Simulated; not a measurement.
Reactions of C$_{2}$H$_{6}$Cl$_{2}$Si (`[SiH3]CC(Cl)Cl`).

Program: an electronic-structure code. Geometries: PBE0-D4/def2-TZVP. ΔE: electronic, gas phase. CBS: MP2 limit from def2 TZ/QZ plus the TZ coupled-cluster correction, frozen cores. This one scheme is used for every species. Double bonds are as drawn, so ΔE can hold a change between cis and trans. DFT in def2-TZVPP. For As, Br outer-core shells are correlated without core-valence functions, which leaves a few kJ/mol of doubt a bond. Scalar relativity is left out up to krypton. One conformer a species, not always the lowest.

| reaction | PBE0-D4 (kJ/mol) | ωB97M-V (kJ/mol) | r2SCAN-D4 (kJ/mol) | ωB97X-V (kJ/mol) |
| --- | --- | --- | --- | --- |
| `[SiH3]CC(Cl)Cl` + `C=C(N)Br` → `C=C(Br)N[SiH3]` + `CC(Cl)Cl` | -55 | -58 | -58 | -59 |
| `[SiH3]CC(Cl)Cl` + `CC(=N)O` → `C/C(O)=N\[SiH3]` + `CC(Cl)Cl` | -53 | -54 | -57 | -55 |
| `[SiH3]CC(Cl)Cl` + `B/C(C)=C/Cl` → `B/C([SiH3])=C\Cl` + `CCC(Cl)Cl` | 10 | 9 | 10 | 8 |
| `[SiH3]CC(Cl)Cl` + `CSCO` → `CSC(O)[SiH3]` + `CC(Cl)Cl` | 19 | 19 | 18 | 19 |
| `[SiH3]CC(Cl)Cl` + `OB[SiH3]` → `[SiH3]BOC[SiH3]` + `ClCCl` | 74 | 76 | 74 | 73 |
| `[SiH3]CC(Cl)Cl` + `C#CC` → `CC#CC[SiH3]` + `ClCCl` | -15 | -7 | -11 | -10 |
| `[SiH3]CC(Cl)Cl` + H–F → `FC(Cl)Cl` + `C[SiH3]` | 37 | 34 | 27 | 31 |
| `[SiH3]CC(Cl)Cl` + `CCNC` → `CCN[SiH3]` + `CCC(Cl)Cl` | -78 | -82 | -81 | -81 |
| `[SiH3]CC(Cl)Cl` + `C[CH2][AlH][OH]` → `C[CH2][AlH][O][SiH3]` + `CC(Cl)Cl` | -113 | -118 | -119 | -120 |
| `[SiH3]CC(Cl)Cl` + `O[AsH2]` → `O[AsH][SiH3]` + `CC(Cl)Cl` | -38 | -31 | -37 | -32 |

Problem. Give the CCSD(T)/CBS values in the same order. (Best estimate.)

Solution. The program gave: -61, -54, 7, 18, 79, -5, 51, -84, -120, -33 kJ/mol.

Largest T1 diagnostic: 0.015, for `[SiH3]BOC[SiH3]`.

Wall times of runs on species here (2 to 14 atoms): PBE0-D4/def2-TZVPP single point (25 runs), 0.15 to 10 s each; B97M-V/def2-TZVPP single point (18 runs), 0.45 to 21 s each; PBE0-D4/def2-TZVP relaxation (25 runs), 0.76 s to 2.1 min each; PBE0-D4/def2-TZVP vibrational analysis (18 runs), 1.2 s to 5 min each. They ran on 2 to 4 threads of various AMD EPYC, Arm Neoverse and Intel Xeon processors (where recorded). Some hosts were shared with other jobs. The program was a development build.
